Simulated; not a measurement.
Compare A (`F[C@H]1[CH2][Ge@@H]1[F]`) with its isomer B (`F/C=[CH]\[GeH2][F]`).

Calculated with an electronic-structure code (gas phase, PBE0-D4/def2-TZVP geometries, no zero-point term in ΔE). CBS: MP2 limit from def2 TZ/QZ plus the TZ coupled-cluster correction, frozen cores. DFT in def2-TZVPP. B3LYP here is the variant with VWN-RPA as its local correlation; programs differ in this. For Ge outer-core shells are correlated without core-valence functions, which leaves a few kJ/mol of doubt a bond. Scalar relativity is left out up to krypton. Each species was taken in one conformer, which may not be the lowest.

A:

Z-matrix (Å, degrees):
```
C
C 1 1.530
Ge 1 1.934 2 66.7
F 1 1.365 2 116.7 3 119.6
H 1 1.088 2 114.7 3 -108.1
H 2 1.088 1 113.3 3 -103.9
H 2 1.085 1 118.3 3 120.3
F 3 1.736 1 115.0 2 -105.2
H 3 1.519 1 130.2 2 102.1
```

B:

```xyz
9

F     0.040   -0.204    2.123
C     1.024   -0.166    1.212
C     0.765   -0.031   -0.073
Ge   -1.024    0.124   -0.777
F    -0.789    0.284   -2.498
H     2.000   -0.258    1.676
H     1.605   -0.007   -0.757
H    -1.871   -1.140   -0.580
H    -1.751    1.398   -0.327
```

(1) Which isomer does CCSD(T)/CBS put lower? Give the gap. (Estimate.)

(2) Give E(B) − E(A) in kJ/mol with B3LYP, PBE-D4, MP2/def2-TZVPP, HF/def2-TZVPP, CCSD/def2-TZVPP, CCSD(T)/def2-TZVPP, B2PLYP. (Best estimate.)

Largest T1 diagnostic: 0.012.

Answers

(1) Computed: B, by 93.9 kJ/mol.

(2) Computed: B3LYP -103.8, PBE-D4 -81.8, MP2/def2-TZVPP -94.4, HF/def2-TZVPP -134.7, CCSD/def2-TZVPP -103.8, CCSD(T)/def2-TZVPP -100.9, B2PLYP -102.4. None reverses the order clearly.

From PBE to PBE0 (25 % exact exchange), in def2-TZVPP and without D4, E(B) − E(A) moves by −3.3 kJ/mol. In def2-TZVPP, CCSD(T) changes the Hartree–Fock value by +33.9 kJ/mol (the triples alone add +2.9 kJ/mol) and MP2 changes it by +40.3 kJ/mol.

Wall-clock times of runs on species here (9 atoms): PBE-D4/def2-TZVPP single point (2 runs), 1.3 to 2.4 s each; PBE0-D4/def2-TZVPP single point (2 runs), 1.8 to 3.3 s each; PBE0-D4/def2-TZVP relaxation (2 runs), 14 s to 3.6 min each; CCSD(T)/def2-TZVPP single point (2 runs), 77 s to 3 min each. They ran on 4 threads of Arm Neoverse V1 or Intel Xeon Platinum 8559C. The hosts were shared, so the times are rough. The program was a development build.
